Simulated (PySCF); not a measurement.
## C₆ coefficients of unlike pairs at PBE

Calculated with PySCF 2.14 from the dipole response of each species, C₆(A,B) = (3/π) ∫ α_A(iu) α_B(iu) du, in atomic units, from isotropic polarisabilities. For ions this is the dispersion term alone; charge-induced terms of lower order in 1/R come first.

```csv
species,configuration,basis,relativity,α (bohr³),C₆ (like pair)
Be²⁺,1s2 (1S),aug-cc-pVTZ (5s4p3d2f),none,0.04314,0.006373
At⁺,[Xe] 4f14 5d10 6s2 6p4 (3P),aug-cc-pwCVTZ-DK3 (11s10p8d5f1g),spin-free X2C,24.56,246.6
Ar²⁺,[Ne] 3s2 3p4 (3P),aug-cc-pVTZ-DK (6s5p3d2f),spin-free X2C,4.771,16.86
Zr⁺,[Kr] 4d2 5s1 (4F),aug-cc-pwCVDZ-PP with ECP28MDF (6s6p5d3f),core potential,57.02,484.3
```

(1) Estimate C₆ for Zr⁺ with Ar²⁺.

No spin-orbit coupling is included, so At⁺, close to jj coupling, stand for model states.

The other pairs:

| pair | C₆ |
| --- | --- |
| Ar²⁺, At⁺ | 62.67 |
| Zr⁺, At⁺ | 318.6 |
| Ar²⁺, Be²⁺ | 0.2553 |
| At⁺, Be²⁺ | 0.8701 |
| Zr⁺, Be²⁺ | 0.8861 |

Answers

(1) The integral gives 74.41. The combination rule 2 C_A C_B / (C_A α_B/α_A + C_B α_A/α_B) gives 67.48 and the geometric mean 90.36.

Timing: 4 timed runs behind this took 0.14 to 76 s of wall time each, on one thread of Arm Neoverse V1. The hosts were shared with other jobs, which can slow a run. Work shared with other runs, such as the integrals, isn't counted.
